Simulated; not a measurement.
# Which is lower?

The two ends of one reaction step of C2H8AlNO, singlet (PBE0-D4/def2-TZVP).

A:

Al1  (0.419, -0.465, 0.388)
N2  (-0.672, 0.555, -0.567)
C3  (-0.593, 1.968, -0.863)
O4  (1.800, 0.209, 1.118)
H5  (2.060, 1.125, 1.060)
C6  (0.081, -2.361, 0.626)
H7  (-1.484, 0.130, -0.988)
H8  (0.294, 2.401, -0.393)
H9  (-1.458, 2.527, -0.485)
H10  (-0.513, 2.170, -1.938)
H11  (0.874, -2.960, 0.168)
H12  (-0.869, -2.674, 0.185)
H13  (0.061, -2.625, 1.688)
(Å)

B:

Al1  (0.676, -0.480, 1.108)
N2  (-0.486, 1.015, 0.353)
C3  (-0.279, 1.427, -1.043)
O4  (1.519, 0.349, 2.209)
H5  (-0.079, 1.689, 1.007)
C6  (0.256, -2.127, 0.150)
H7  (-1.477, 0.946, 0.560)
H8  (0.790, 1.556, -1.217)
H9  (-0.785, 2.366, -1.274)
H10  (-0.648, 0.649, -1.711)
H11  (0.461, -2.032, -0.921)
H12  (-0.799, -2.397, 0.254)
H13  (0.851, -2.962, 0.526)
(Å)

Basis: def2-TZVPP; cores frozen in the correlated methods. B3LYP uses VWN-RPA correlation.

(1) Which structure is lower at CCSD(T), and by how much? (To be estimated.)

No T1 diagnostic of these runs exceeds 0.017.

Results:

(1) By the calculation: A, by 182.6 kJ/mol (electronic energy, against the other). By their contacts, A is C₂H₈AlNO ([CH3][NH][Al]([CH3])[OH]) and B is C₂H₈AlNO ([CH3][NH2][Al]([CH3])[O]).

All methods give the same order:

| method | E(B) − E(A) (kJ/mol) |
| --- | --- |
| SPW92 | 168.0 |
| PBE-D4 | 162.3 |
| BLYP-D4 | 161.5 |
| r2SCAN-D4 | 178.7 |
| B97M-V | 183.7 |
| PBE0-D4 | 183.7 |
| B3LYP-D4 | 179.7 |
| r2SCAN0-D4 | 193.3 |
| BHLYP-D4 | 201.0 |
| CAM-B3LYP-D4 | 188.0 |
| wB97X-V | 187.9 |
| wB97M-V | 185.5 |
| B2PLYP | 177.1 |
| PBE-QIDH | 188.9 |
| RPA on PBE | 174.2 |
| HF | 224.3 |
| MP2 | 177.0 |
| CCSD | 192.4 |
| CCSD(T) | 182.6 |

Labels in which every atom is bracketed show which atoms are joined, not bond orders.

For scale, one of the runs: CCSD(T)/def2-TZVPP, 278 basis functions, launched by `dft run in.yaml --threads 8 --pin off --events-out ev --progress --plain --max-ram 19148MiB`. Time: 67 s of wall clock on 8 CPU threads of a Oxide Virtual Turin-like; the host was shared. Peak host memory: 7.9 GiB.
